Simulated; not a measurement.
The numbers below are computed, except where a source is named.
Pu2+, 92 electrons, occupied as [Rn] 5f6.

Level of theory: scalar-relativistic Kohn-Sham, r2SCAN, spin-unpolarised, spherical densities, finite nucleus; meta-GGA in the generalised Kohn-Sham scheme; Fermi nuclear charge, rms radius 5.8948 fm (a radial shooting solver on a logarithmic mesh with Libxc functionals).

Energy parts (hartree):
| part | energy |
|---|---|
| total | -29551.9697 |
| kinetic | 35024.3930 |
| electron-nucleus | -75013.8719 |
| Hartree | 10928.1626 |
| exchange-correlation | -490.6535 |

Orbitals (lengths in bohr, moments of r in powers of bohr; <r^-3> diverges for s and p1/2):
| orbital | occ. | eigenvalue (hartree) | <1/r> | <r^-3> |
|---|---|---|---|---|
| 1s | 2 | -4495.314 | 127.4 | - |
| 2s | 2 | -849.2329 | 30.08 | - |
| 2p | 6 | -700.5961 | 24.83 | 52100 |
| 3s | 2 | -216.7950 | 11.08 | - |
| 3p | 6 | -175.6026 | 9.607 | 12770 |
| 3d | 10 | -140.8510 | 8.880 | 1387 |
| 4s | 2 | -56.57179 | 4.835 | - |
| 4p | 6 | -43.07987 | 4.239 | 3396 |
| 4d | 10 | -29.80631 | 3.826 | 338.2 |
| 4f | 14 | -15.91040 | 3.482 | 76.11 |
| 5s | 2 | -13.03039 | 2.186 | - |
| 5p | 6 | -8.82975 | 1.884 | 812.6 |
| 5d | 10 | -4.45248 | 1.570 | 66.83 |
| 6s | 2 | -2.32864 | 0.9253 | - |
| 6p | 6 | -1.33788 | 0.7315 | 125.8 |
| 5f | 6 | -0.54508 | 0.9801 | 6.584 |
| 7s | 0 | -0.50345 | 0.3575 | - |
| 6d | 0 | -0.46449 | 0.4608 | 5.088 |

The highest occupied level is 5f at -14.832 eV. Summed over all electrons, <r^2> = 56.87 bohr^2, which gives a Langevin (diamagnetic) susceptibility term of -45 x 10^-6 cm^3/mol. For comparison, the ionisation energy in NIST's Atomic Spectra Database is 21.1 eV (semi-empirical). In exact Kohn-Sham theory the highest level is minus the ionisation energy, but local and semilocal functionals leave it too shallow, through self-interaction and a potential that decays too fast; potentials with the right tail come closer. The electron density at the nucleus is 8.022e+06 e/bohr^3 (large components only).

Beside tabulated values, note that spin-unpolarised runs miss the spin-polarisation part of the exchange energy of open shells, and scalar-relativistic runs lack spin-orbit coupling.

Timing: the run behind this needed 0.17 s of wall time on one thread (processor not recorded).
